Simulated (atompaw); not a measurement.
Which change was made? (U, PAW (atompaw))

uranium (U), PAW, made with atompaw 4.2.0.5 (LDA (PW92), scalar-relativistic). Core [Xe] 4f14 5d10, reference 5f3 6s2 6p6 6d1 7s0 7p0 (charge +2). Waves: 6s (bound): rc 2.60 bohr; 7s (bound, empty): rc 2.60 bohr; 6p (bound): rc 2.60 bohr; 7p (bound, empty): rc 2.45 bohr; 6d (bound): rc 2.60 bohr; 6d channel at 1.55 Ry: rc 2.60 bohr; 5f (bound): rc 2.60 bohr; 5f channel at 0.45 Ry: rc 2.60 bohr. Local part: troulliermartins scheme with l = 4 at 0 Ry, radius 2.50 bohr. Core correction: smooth core density matched at 1.60 bohr. Augmentation charge: besselshape compensation charge, radius 2.35 bohr; PAW radius 2.60 bohr; waves and projectors: custom polynom2 7 10 vanderbiltortho.

Cutoffs, loose and tight: the cutoffs (Ry, on a coarse ladder) from which the occupation-weighted sum of valence levels, in a spherical-Bessel basis at the reference potential, stays within 10 and 1 mRy of its value at 400 Ry. They see the waves, projectors and local potential, not the compensation charge or the core.

The base gives: outcome: generated; cutoff, loose: 40 Ry; cutoff, tight: 80 Ry; bound ghosts: p, s.

(1) After one change the result is: outcome: generated; cutoff, loose: 40 Ry; cutoff, tight: 80 Ry; bound ghosts: s. Which change was it?
A. wave 7p (bound): rc 2.45 bohr becomes 7p (bound): rc 1.82 bohr
B. augmentation besselshape compensation charge, radius 2.35 bohr; PAW radius 2.60 bohr; waves and projectors: custom rrkj gramschmidtortho
C. wave 6s (bound): rc 2.60 bohr becomes 6s (bound): rc 1.80 bohr

Results:

(1) A. The others give: augmentation besselshape compensation charge, radius 2.35 bohr; PAW radius 2.60 bohr; waves and projectors: custom rrkj gramschmidtortho → outcome: failed: atompaw: The overlap operator has at least one negative eigenvalue! | wave 6s (bound): rc 2.60 bohr becomes 6s (bound): rc 1.80 bohr → outcome: generated; cutoff, loose: 40 Ry; cutoff, tight: 80 Ry; bound ghosts: p.

Timing: 4 timed runs behind this (1 unconverged or failed) lasted 13 to 19 s of wall time each, on one thread (processor not recorded).
